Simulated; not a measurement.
Reactions of `[AlH2][SiH]1C[SiH2]N1`.

Program: an electronic-structure code. Geometries: PBE0-D4/def2-TZVP. ΔE: electronic, gas phase. CCSD(T)/CBS adds triple-zeta CCSD(T) − MP2 to the extrapolated MP2 energy (def2 sets, frozen cores). This one scheme is used for every species, atoms too. Double bonds are as drawn, so ΔE can hold a change between cis and trans. No spin–orbit coupling; open shells (•) take unrestricted orbitals. Spin–orbit coupling would lower the free atoms: a little for Al, C, Si. One conformer a species, not always the lowest.

Order these by ΔE at CCSD(T)/CBS, lowest first. (Estimate.)
A. `[AlH2][SiH]1C[SiH2]N1` + HCl → `Cl[SiH]1C[SiH2]N1` + `[AlH3]`
B. `[AlH2][SiH]1C[SiH2]N1` → `C=[N][Al]([SiH3])[SiH3]`
C. `[AlH2][SiH]1C[SiH2]N1` → Al• + C• + 8 H• + N• + 2 Si•
D. `[AlH2][SiH]1C[SiH2]N1` + `[SiH3][SiH2]Cl` → `[AlH2][SiH]([SiH3])Cl` + `C1[SiH2]N[SiH2]1`
E. `[AlH2][SiH]1C[SiH2]N1` + `C/N=C/O` → `O/C=N/[CH2][AlH2]` + `C1[SiH2]N[SiH2]1`
F. `[AlH2][SiH]1C[SiH2]N1` + `O=CN[SiH3]` → `O=C[N]([AlH2])[SiH3]` + `C1[SiH2]N[SiH2]1`
G. `[AlH2][SiH]1C[SiH2]N1` + `C=CCO` → `C=CC[O][AlH2]` + `C1[SiH2]N[SiH2]1`

G (-35.4 kcal/mol), A (-29.7 kcal/mol), F (-25.2 kcal/mol), D (-4.4 kcal/mol), E (+1.1 kcal/mol), B (+30.5 kcal/mol), C (+1016.0 kcal/mol).

Largest T1 diagnostic: 0.018, for Al•.

Wall times of runs on species here (2 to 13 atoms): PBE0-D4/def2-TZVP relaxation (14 runs), 0.65 s to 7.6 min each; PBE0-D4/def2-TZVP vibrational analysis (10 runs), 1.5 s to 4.7 min each. They ran on 2 to 4 threads of various AMD EPYC, Arm Neoverse and Intel Xeon processors (where recorded). Some hosts were shared, and the program was a development build.
